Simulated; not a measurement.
Basis sets compared for Hf(C5H4SeMe)Cl3 (C₆H₇Cl₃HfSe). Total charge 0; singlet. Geometry r2SCAN-D4/def2-SVP. The program on 2 threads of AMD EPYC 7R13 on a shared host and a share (18 GiB) of an NVIDIA H100 80GB HBM3; times are rough, and most runs start from earlier orbitals.

```xyz
18

Hf    0.015   -1.525   -0.871
C     0.629    0.646    0.182
Se    0.485    2.130   -0.987
C    -1.348    2.641   -0.577
C     1.783   -0.191    0.261
C     1.487   -1.266    1.144
C     0.155   -1.107    1.601
C    -0.383    0.069    1.006
H    -1.556    3.527   -1.194
H    -1.442    2.906    0.486
H    -2.036    1.830   -0.855
H     2.723   -0.034   -0.270
H     2.159   -2.086    1.401
H    -0.377   -1.784    2.272
H    -1.394    0.450    1.148
Cl   -0.204   -3.834   -0.394
Cl    1.462   -1.478   -2.747
Cl   -2.158   -0.895   -1.608
```

In the def2 sets Hf takes a core potential; there is no spin–orbit coupling. Single mean-field runs in def2-TZVP are fitted with def2-universal-jkfit.

Binding counts from free atoms (Hf triplet, C triplet, Se triplet, H doublet, Cl doublet) in the same basis, without a counterpoise term.

```json
{"level": "PBE-D4/def2-SVP", "functions": "237", "energy (Eh)": "-4061.2270", "HOMO (eV)": "-5.51", "LUMO (eV)": "-2.45", "binding per atom (eV)": "4.75", "wall time": "12 s"}
{"level": "PBE0-D4/def2-SVP", "functions": "237", "energy (Eh)": "-4061.4129", "HOMO (eV)": "-6.57", "LUMO (eV)": "-1.72", "binding per atom (eV)": "4.66", "wall time": "21 s"}
```

Task: Estimate the rows for PBE-D4/def2-TZVP, PBE0-D4/def2-TZVP.

Result: 
| level | functions | energy (Eh) | HOMO (eV) | LUMO (eV) | binding per atom (eV) | wall time |
| --- | --- | --- | --- | --- | --- | --- |
| PBE-D4/def2-TZVP | 427 | -4062.2504 | -5.55 | -2.50 | 4.69 | 9 s |
| PBE0-D4/def2-TZVP | 427 | -4062.4314 | -6.56 | -1.72 | 4.61 | 7 s |
